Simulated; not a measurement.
The same group exchange along the group B, Al, Ga, In.

Calculated with an electronic-structure code (gas phase, PBE0-D4/def2-TZVP geometries, no zero-point term in ΔE). CCSD(T)/CBS adds triple-zeta CCSD(T) − MP2 to the extrapolated MP2 energy (def2 sets, frozen cores). This one scheme is used for every species. DFT in def2-TZVPP. B3LYP here is the variant with VWN-RPA as its local correlation; programs differ in this. def2 core potentials past Kr. For Ga, In, Se outer-core shells are correlated without core-valence functions, which leaves a few kJ/mol of doubt a bond. Scalar relativity is left out up to krypton. One conformer a species, not always the lowest.

```csv
reaction,B3LYP-D4 (eV),HF/CBS(def2) (eV)
`FB[SeH]` + `C=C(S)CF` → `C=C(S)C[SeH]` + `FBF`,-1.35,-1.29
`[F][AlH][SeH]` + `C=C(S)CF` → `C=C(S)C[SeH]` + `[F][AlH][F]`,-1.09,-0.89
`[F][GaH][SeH]` + `C=C(S)CF` → `C=C(S)C[SeH]` + `[F][GaH][F]`,-0.19,-0.05
`[F][InH][SeH]` + `C=C(S)CF` → `C=C(S)C[SeH]` + `[F][InH][F]`,0.16,0.39
```

Q: Give the CCSD(T)/CBS values in the same order. (Estimate.)

A: The calculation gave: -1.39, -1.16, -0.25, 0.10 eV.

Largest T1 diagnostic: 0.017, for `[F][InH][F]`.

Wall-clock times of runs on species here (4 to 11 atoms): PBE0-D4/def2-TZVPP single point (10 runs), 0.6 to 4.8 s each; PBE0-D4/def2-TZVP vibrational analysis (8 runs), 9 s to 1.9 min each. They ran on 2 to 4 threads of various AMD EPYC and Arm Neoverse processors (where recorded). Some hosts were shared, and the program was a development build.
